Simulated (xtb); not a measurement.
C$_{7}$H$_{7}$, charge +1, singlet, at a GFN2-xTB geometry (a state made from the parent by changing its charge); xtb 6.7.1 with GFN2-xTB.

xtb was given this input:
```
$ xtb mol.xyz --gfn 2 --chrg 1 --grad --json

# file mol.xyz
14

C      2.34129826    -0.21655659     0.05068225
C      0.98372128    -0.09098855     0.02129468
C      0.36545783     1.20304643    -0.09717360
C     -0.99884820     1.31494941    -0.12549295
C     -1.79670657     0.16618500    -0.03889343
C     -1.22744224    -1.10903038     0.07730028
C      0.13419233    -1.24926119     0.10798957
H      2.99070435     0.64507954    -0.01356934
H      2.81836484    -1.18238495     0.13931866
H      0.99765768     2.07642624    -0.16266020
H     -1.46705020     2.28376604    -0.21426102
H     -2.87317149     0.26575180    -0.06219574
H     -1.86869580    -1.97522876     0.14205189
H      0.59215442    -2.22347469     0.19707497
```

### Question
Predict the main parts of the log of this xtb run.

### Answer

```
   ID    Z sym.   atoms
    1    6 C      1-7
    2    1 H      8-14

           -------------------------------------------------
          |                Calculation Setup                |
           -------------------------------------------------

           -------------------------------------------------
          |                 G F N 2 - x T B                 |
           -------------------------------------------------

          ...................................................
          :                      SETUP                      :
          :.................................................:
          :  # basis functions                  35          :
          :  # atomic orbitals                  35          :
          :  # shells                           21          :
          :  # electrons                        34          :
          :  max. iterations                   250          :
          :  Hamiltonian                  GFN2-xTB          :
          :  restarted?                      false          :
          :  GBSA solvation                  false          :
          :  PC potential                    false          :
          :  electronic temp.          300.0000000     K    :
          :  accuracy                    1.0000000          :
          :  -> integral cutoff          0.2500000E+02      :
          :  -> integral neglect         0.1000000E-07      :
          :  -> SCF convergence          0.1000000E-05 Eh   :
          :  -> wf. convergence          0.1000000E-03 e    :
          :  Broyden damping             0.4000000          :
          :  net charge                          1          :
          :  unpaired electrons                  0          :
          ...................................................

 iter      E             dE          RMSdq      gap      omega  full diag
   1    -18.3649580 -0.183650E+02  0.651E+00    2.30       0.0  T
   2    -18.3736242 -0.866623E-02  0.391E+00    1.54       1.0  T
   3    -18.2835583  0.900659E-01  0.294E+00    2.43       1.0  T
   4    -18.3909960 -0.107438E+00  0.477E-01    1.84       1.0  T
   5    -18.3925069 -0.151081E-02  0.206E-01    1.80       1.0  T
   6    -18.3929051 -0.398240E-03  0.649E-02    1.82       1.0  T
   7    -18.3928881  0.169890E-04  0.567E-02    1.82       1.0  T
   8    -18.3929172 -0.290863E-04  0.232E-02    1.82       1.2  T
   9    -18.3929207 -0.354914E-05  0.794E-03    1.82       3.4  T
[...]
         :: total energy             -18.038582941243 Eh    ::
[...]
    14   1 H        0.926     0.112     1.678     2.025

 Mol. C6AA /au·bohr⁶  :       2077.990167
 Mol. C8AA /au·bohr⁸  :      52127.839018
 Mol. α(0) /au        :         74.089740

Wiberg/Mayer (AO) data.
largest (>0.10) Wiberg bond orders for each atom

 ---------------------------------------------------------------------------
     #   Z sym  total        # sym  WBO       # sym  WBO       # sym  WBO
 ---------------------------------------------------------------------------
     1   6 C    3.854 --     2 C    1.602     8 H    0.960     9 H    0.960
                             5 C    0.118
     2   6 C    3.989 --     1 C    1.602     7 C    1.163     3 C    1.163
     3   6 C    3.961 --     4 C    1.558     2 C    1.163    10 H    0.958
     4   6 C    3.979 --     3 C    1.558     5 C    1.350    11 H    0.958
     5   6 C    3.936 --     6 C    1.350     4 C    1.350    12 H    0.959
                             1 C    0.118
     6   6 C    3.979 --     7 C    1.558     5 C    1.350    13 H    0.958
     7   6 C    3.961 --     6 C    1.558     2 C    1.163    14 H    0.958
     8   1 H    0.979 --     1 C    0.960
     9   1 H    0.979 --     1 C    0.960
    10   1 H    0.987 --     3 C    0.958
    11   1 H    0.987 --     4 C    0.958
    12   1 H    0.986 --     5 C    0.959
    13   1 H    0.987 --     6 C    0.958
    14   1 H    0.987 --     7 C    0.958
 ---------------------------------------------------------------------------

Topologies differ in total number of bonds
Writing topology from bond orders to xtbtopo.mol

molecular dipole:
                 x           y           z       tot (Debye)
 q only:        0.538      -0.050       0.012
   full:        0.589      -0.054       0.013       1.503
molecular quadrupole (traceless):
                xx          xy          yy          xz          yz          zz
 q only:       11.390      -0.981       0.627       0.407      -1.096     -12.018
  q+dip:       13.868      -1.031       2.444       0.506      -1.620     -16.312
   full:       11.505      -1.010       0.439       0.410      -1.074     -11.943

           -------------------------------------------------
          | TOTAL ENERGY              -18.038582941243 Eh   |
          | GRADIENT NORM               0.000025603156 Eh/α |
          | HOMO-LUMO GAP               1.816445620409 eV   |
           -------------------------------------------------

normal termination of xtb
```
